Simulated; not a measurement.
The seaborgium ion Sg+, configuration [Rn] 5f14 6d3 7s2. All-electron calculation, scalar-relativistic Kohn-Sham, LDA (Slater exchange, Perdew-Wang correlation), spin-unpolarised, spherical densities, finite nucleus; Fermi nuclear charge, rms radius 5.97 fm (estimated from 0.836 A^(1/3) + 0.57 fm). Program: a radial shooting solver on a logarithmic mesh with Libxc functionals.

Radial electron density D(r) = 4 pi r^2 rho(r):

```
   r/bohr * D(r) (the largest magnitude, 217, reaches the edge; | marks zero)
 0.001206 |              *
 0.001416 |                 *
 0.001648 |                   *
 0.001934 |                      *
 0.002251 |                         *
 0.002642 |                             *
 0.003076 |                                *
 0.003609 |                                   *
 0.004202 |                                     *
 0.004931 |                                       *
  0.00574 |                                        *
 0.006736 |                                        *
 0.007842 |                                       *
 0.009203 |                                     *
  0.01071 |                                    *
  0.01257 |                                  *
  0.01475 |                                  *
  0.01718 |                                    *
  0.02016 |                                        *
  0.02346 |                                              *
  0.02754 |                                                   *
  0.03206 |                                                      *
  0.03762 |                                                      *
  0.04379 |                                                  *
  0.05139 |                                             *
  0.05983 |                                           *
  0.07021 |                                             *
  0.08174 |                                                  *
  0.09592 |                                                      *
   0.1117 |                                                   *
    0.131 |                                           *
   0.1525 |                                     *
    0.179 |                                    *
   0.2084 |                                       *
   0.2446 |                                        *
   0.2847 |                                  *
   0.3341 |                        *
   0.3921 |                 *
   0.4565 |               *
   0.5357 |               *
   0.6236 |              *
   0.7318 |           *
   0.8519 |        *
   0.9997 |      *
    1.164 |    *
    1.366 |  *
     1.59 | *
    1.866 |*
    2.172 |*
    2.549 |*
    2.968 *
    3.482 *
    4.054 *
    4.758 *
    5.539 *
      6.5 *
    7.566 *
    8.879 *
```

D(r) has 5 maxima, at r = 0.00617, 0.0342, 0.0982, 0.233, 0.536 bohr, and minima at 0.0136, 0.0603, 0.168, 0.456 bohr, inside which lie 1.80, 10.60, 30.23, 63.07 electrons.

Cost: the run behind this took 0.24 s (wall time) on one thread (processor not recorded).
